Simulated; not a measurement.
Input (RI-MP2/def2-TZVPP): A basis named .json is the Basis Set Exchange file of that set.

Input:
```yaml
crystal:
  periodic: [false, false, false]
  atoms:
    - {symbol: Y, position_ang: [-0.05165255, 0.09391166, 0.22549220]}
    - {symbol: F, position_ang: [-1.59608398, -1.15803817, -0.28261149]}
    - {symbol: F, position_ang: [0.09623841, 1.67458215, -1.07467136]}
    - {symbol: F, position_ang: [1.72367328, -0.92349452, 0.38014998]}
basis:
  gaussian:
    orbitals: def2-TZVPP
    fitting: {mean_field: def2-universal-jkfit, correlation: def2-TZVPP-RIFIT.json}
total_charge: -1
magnetization: {spin_polarized: true, initial_magnetization: 1}
correlation: {method: mp2, electrons: outside_noble_gas}
```

End of the output:

```
WARN dft: RAYON_NUM_THREADS=1 ignored (pool sized by the plan → 1); use --threads N
Functional definition: HF
integrals: 0.08 GiB planned
486 factors; integrals over basis functions are off by at most 1.6e0 eV
404 factors; integrals over basis functions are off by at most 9.6e-1 eV
mean field: 0.38 GiB planned
mean field evaluation 1: about -9158.2690 eV, gradient 1.7e1 eV
mean field evaluation 2: about -9159.6361 eV, gradient 1.4e1 eV
mean field evaluation 4: about -9160.3206 eV, gradient 9.0e-1 eV
mean field evaluation 8: about -9160.3536 eV, gradient 2.2e-6 eV
mean field -9160.35361576 eV, -336.6367862685 hartree, gradient 2.2e-6 eV, S^2 0.750426; 1 other end points of the search recorded, 0 dependent functions left out
7 core orbitals not correlated, not the lowest: weight in the atoms' cores, before any rotation towards them, 0.821 or more for the frozen orbitals, at most 0.170 for the correlated occupied ones
reference -9160.35361576 eV, -336.6367862685 hartree; 13, 12 occupied and 129, 130 virtual orbitals, 404 factors
second order -22.87784248 eV of doubles, -0.00000000 eV of singles
Total energy: -9183.23145824 eV, -337.4775314725 hartree
```
